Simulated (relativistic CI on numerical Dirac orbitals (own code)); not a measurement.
# Level scheme of Rn37+

Computed by Dirac-Coulomb-Breit CI, separate exchange-only KLI orbitals for each configuration, model QED, unscaled Slater integrals (own radial code, finite nucleus).

Configurations in the expansion (outside the closed core [Ar] 3d10): 4s2.4p6.4d10.4f3, 4s2.4p6.4d9.4f4, 4s2.4p6.4d10.4f2.5s, 4s2.4p5.4d10.4f4, 4s2.4p6.4d10.4f2.5p, 4s2.4p6.4d10.4f.5s2, 4s2.4p6.4d10.4f.5s.5p, 4s.4p6.4d10.4f4, 4s2.4p6.4d10.4f2.5d, 4s2.4p6.4d9.4f3.5s, 4s2.4p6.4d9.4f2.5s2, 4s2.4p6.4d10.4f2.6s, 4s.4p6.4d10.4f2.5s2. Levels of other configurations are missing.

The lowest level is 4s2.4p6.4d10.4f3 4I°_9/2, with 70 % of that term; Hund's rules for 4s2.4p6.4d10.4f3 give 4I° with J = 9/2, in agreement.

| No. | Configuration | Term | J | E (cm⁻¹) | % | Landé g | Lifetime (s) | jj configuration (%) |
| --- | --- | --- | --- | --- | --- | --- | --- | --- |
| 1 | 4s2.4p6.4d10.4f3 | 4I° | 9/2 | 0 | 70 | 0.787 |  | 4f5/2^3 (93) |
| 2 | 4s2.4p6.4d10.4f3 | 4F° | 3/2 | 53209 | 44 | 0.736 |  | 4f5/2^3 (92) |
| 3 | 4s2.4p6.4d10.4f3 | 4I° | 11/2 | 63738 | 91 | 0.972 | 1.17e-04 | 4f5/2^2 4f7/2 (97) |
| 4 | 4s2.4p6.4d10.4f3 | 4G° | 5/2 | 83520 | 48 | 0.785 | 9.37e-03 | 4f5/2^3 (84) |
| 5 | 4s2.4p6.4d10.4f3 | 2G° | 9/2 | 94563 | 35 | 1.002 | 1.48e-04 | 4f5/2^2 4f7/2 (92) |
| 6 | 4s2.4p6.4d10.4f3 | 4I° | 13/2 | 102561 | 64 | 1.048 | 5.93e-04 | 4f5/2^2 4f7/2 (72) |
| 7 | 4s2.4p6.4d10.4f3 | 4F° | 5/2 | 112498 | 61 | 0.939 | 2.59e-04 | 4f5/2^2 4f7/2 (94) |
| 8 | 4s2.4p6.4d10.4f3 | 4S° | 3/2 | 114157 | 45 | 1.382 | 2.78e-04 | 4f5/2^2 4f7/2 (96) |
| 9 | 4s2.4p6.4d10.4f3 | 2G° | 7/2 | 114816 | 52 | 1.012 | 7.05e-04 | 4f5/2^2 4f7/2 (97) |
| 10 | 4s2.4p6.4d10.4f3 | 2K° | 15/2 | 128805 | 43 | 1.084 | 3.40e-03 | 4f5/2^2 4f7/2 (73) |
| 11 | 4s2.4p6.4d10.4f3 | 4G° | 7/2 | 135483 | 66 | 1.056 | 2.10e-04 | 4f5/2^2 4f7/2 (91) |
| 12 | 4s2.4p6.4d10.4f3 | 2H° | 11/2 | 154414 | 44 | 1.075 | 4.81e-04 | 4f5/2^2 4f7/2 (79) |
| 13 | 4s2.4p6.4d10.4f3 | 4D° | 1/2 | 156005 | 54 | 0.298 | 1.93e-04 | 4f5/2^2 4f7/2 (97) |
| 14 | 4s2.4p6.4d10.4f3 | 4D° | 3/2 | 156995 | 41 | 1.087 | 3.05e-04 | 4f5/2^2 4f7/2 (82) |
| 15 | 4s2.4p6.4d10.4f3 | 2K° | 13/2 | 158696 | 60 | 0.997 | 6.92e-05 | 4f5/2 4f7/2^2 (75) |
| 16 | 4s2.4p6.4d10.4f3 | 4D° | 5/2 | 159399 | 40 | 1.144 | 1.67e-04 | 4f5/2^2 4f7/2 (91) |
| 17 | 4s2.4p6.4d10.4f3 | 4F° | 9/2 | 160625 | 39 | 1.146 | 3.19e-04 | 4f5/2^2 4f7/2 (51) |
| 18 | 4s2.4p6.4d10.4f3 | 4G° | 9/2 | 181834 | 46 | 1.075 | 8.19e-05 | 4f5/2 4f7/2^2 (83) |
| 19 | 4s2.4p6.4d10.4f3 | 2L° | 15/2 | 184780 | 52 | 1.058 | 1.34e-04 | 4f5/2 4f7/2^2 (53) |
| 20 | 4s2.4p6.4d10.4f3 | 2G° | 7/2 | 185561 | 45 | 1.048 | 8.97e-05 | 4f5/2 4f7/2^2 (96) |
| 21 | 4s2.4p6.4d10.4f3 | 2H° | 11/2 | 190443 | 75 | 1.055 | 1.44e-04 | 4f5/2 4f7/2^2 (73) |
| 22 | 4s2.4p6.4d10.4f3 | 2D° | 3/2 | 197783 | 35 | 1.216 | 8.87e-05 | 4f5/2 4f7/2^2 (87) |
| 23 | 4s2.4p6.4d10.4f3 | 2D° | 5/2 | 210780 | 73 | 1.182 | 1.16e-04 | 4f5/2 4f7/2^2 (94) |
| 24 | 4s2.4p6.4d10.4f3 | 2H° | 9/2 | 219541 | 58 | 1.035 | 1.02e-04 | 4f5/2 4f7/2^2 (75) |
| 25 | 4s2.4p6.4d10.4f3 | 4G° | 11/2 | 221711 | 50 | 1.120 | 1.49e-04 | 4f5/2 4f7/2^2 (90) |
| 26 | 4s2.4p6.4d10.4f3 | 2P° | 1/2 | 225951 | 54 | 0.355 | 1.45e-04 | 4f5/2 4f7/2^2 (97) |
| 27 | 4s2.4p6.4d10.4f3 | 4D° | 7/2 | 227312 | 82 | 1.360 | 2.05e-04 | 4f5/2 4f7/2^2 (58) |
| 28 | 4s2.4p6.4d10.4f3 | 2I° | 13/2 | 232098 | 90 | 1.059 | 2.03e-04 | 4f5/2 4f7/2^2 (97) |
| 29 | 4s2.4p6.4d10.4f3 | 2L° | 17/2 | 238049 | 100 | 1.054 | 2.25e-04 | 4f5/2 4f7/2^2 (100) |
| 30 | 4s2.4p6.4d10.4f3 | 2D° | 3/2 | 239867 | 47 | 1.012 | 6.15e-05 | 4f5/2 4f7/2^2 (91) |
| 31 | 4s2.4p6.4d10.4f3 | 2F° | 5/2 | 253167 | 51 | 1.008 | 4.44e-05 | 4f5/2 4f7/2^2 (95) |
| 32 | 4s2.4p6.4d10.4f3 | 2K° | 15/2 | 256487 | 56 | 1.052 | 6.06e-05 | 4f7/2^3 (76) |
| 33 | 4s2.4p6.4d10.4f3 | 2G° | 9/2 | 261547 | 59 | 1.118 | 6.58e-05 | 4f7/2^3 (78) |
| 34 | 4s2.4p6.4d10.4f3 | 2F° | 7/2 | 293263 | 73 | 1.081 | 1.14e-04 | 4f5/2^2 4f7/2 (46) |
| 35 | 4s2.4p6.4d10.4f3 | 2D° | 3/2 | 293485 | 48 | 1.071 | 5.22e-05 | 4f7/2^3 (93) |
| 36 | 4s2.4p6.4d10.4f3 | 2G° | 7/2 | 295327 | 60 | 1.015 | 1.18e-04 | 4f5/2 4f7/2^2 (86) |
| 37 | 4s2.4p6.4d10.4f3 | 2H° | 11/2 | 295498 | 57 | 1.096 | 5.46e-05 | 4f7/2^3 (86) |
| 38 | 4s2.4p6.4d10.4f3 | 2G° | 9/2 | 300040 | 78 | 1.075 | 1.04e-04 | 4f5/2 4f7/2^2 (74) |
| 39 | 4s2.4p6.4d10.4f3 | 2D° | 5/2 | 318083 | 60 | 1.125 | 5.23e-05 | 4f7/2^3 (72) |
| 40 | 4s2.4p6.4d10.4f3 | 2F° | 7/2 | 405175 | 76 | 1.110 | 2.89e-05 | 4f7/2^3 (70) |
| 41 | 4s2.4p6.4d10.4f3 | 2F° | 5/2 | 406448 | 96 | 0.868 | 5.20e-05 | 4f5/2 4f7/2^2 (74) |
| 42 | 4s2.4p6.4d9.4f4 | 6I | 9/2 | 2111428 | 22 | 0.938 | 1.03e-09 | 4d5/2^5 4f5/2^4 (82) |
| 43 | 4s2.4p6.4d9.4f4 | 6H | 7/2 | 2118753 | 27 | 0.782 | 5.12e-10 | 4d5/2^5 4f5/2^4 (75) |
| 44 | 4s2.4p6.4d9.4f4 | 6H | 5/2 | 2136525 | 38 | 0.624 | 1.14e-09 | 4d5/2^5 4f5/2^4 (68) |
| 45 | 4s2.4p6.4d9.4f4 | 6I | 11/2 | 2138123 | 24 | 0.969 | 1.07e-09 | 4d5/2^5 4f5/2^4 (56) |

Energies count from the lowest computed level; ° marks odd parity; lifetimes are radiative, by E1, M1, E2, M2 decay to levels of this space only; some are left blank where a channel outside the calculation adds to the decay or the decay crosses a small, uncertain gap. Filled j subshells are mostly left out of the jj labels.

The mean weight of the leading LS term, summed over parents, in these 45 levels is 56 %, and that of the leading jj configuration (from the same eigenvectors) 82 %, so jj coupling describes them better and the LS labels are nominal.

At this charge energies of transitions that change n are usually good to better than 1 %, and those within a shell (Δn = 0) to a few per cent. Terms inside the open d or f shell come out 10 to 20 % too wide with unscaled integrals.

LS names give the leading component of a level, which can be under half, so a name can repeat, a term be missing and a line seem to break the LS rules.

The calculation behind this took 3.8 s of wall time on one thread (processor not recorded).
